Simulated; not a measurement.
Reaction (substitution at a C–Zn bond): `[CH3][Zn][CH2]C=O` + HBr → `O=CCBr` + `[CH3][ZnH]`

Gas-phase electronic energies from the program, PBE0-D4/def2-TZVP geometries. CCSD(T)/CBS is the MP2 limit (def2-TZVPP, def2-QZVPP) plus CCSD(T) − MP2 in def2-TZVPP, frozen cores. For Br outer-core shells are correlated without core-valence functions, which leaves a few kJ/mol of doubt a bond. Scalar relativity is left out up to krypton. One conformer a species, not always the lowest.

| species | CCSD(T)/def2-TZVPP energy (Eh) |
| --- | --- |
| `[CH3][Zn][CH2]C=O` | -1971.09924 |
| HBr | -2573.30857 |
| `O=CCBr` | -2725.69502 |
| `[CH3][ZnH]` | -1818.68673 |

Problem. Work out ΔE.

Solution. ΔE = (-2725.69502) + (-1818.68673) − (-1971.09924) − (-2573.30857) = 0.02606 Eh = +68.4 kJ/mol. CCSD(T)/CBS gives +70.9 kJ/mol.

Largest T1 diagnostic among the species: 0.015.

In def2-TZVPP, CCSD(T) changes the Hartree–Fock value by +10.0 kJ/mol (the triples alone add +1.1 kJ/mol) and MP2 changes it by +15.2 kJ/mol.

Wall-clock times of runs on species here: CCSD(T)/def2-TZVPP single point (2 runs), 0.89 to 50 s each. They ran on 2 threads of AMD EPYC 7R13 or Intel Xeon Platinum 8488C. Shared hosts; development build.
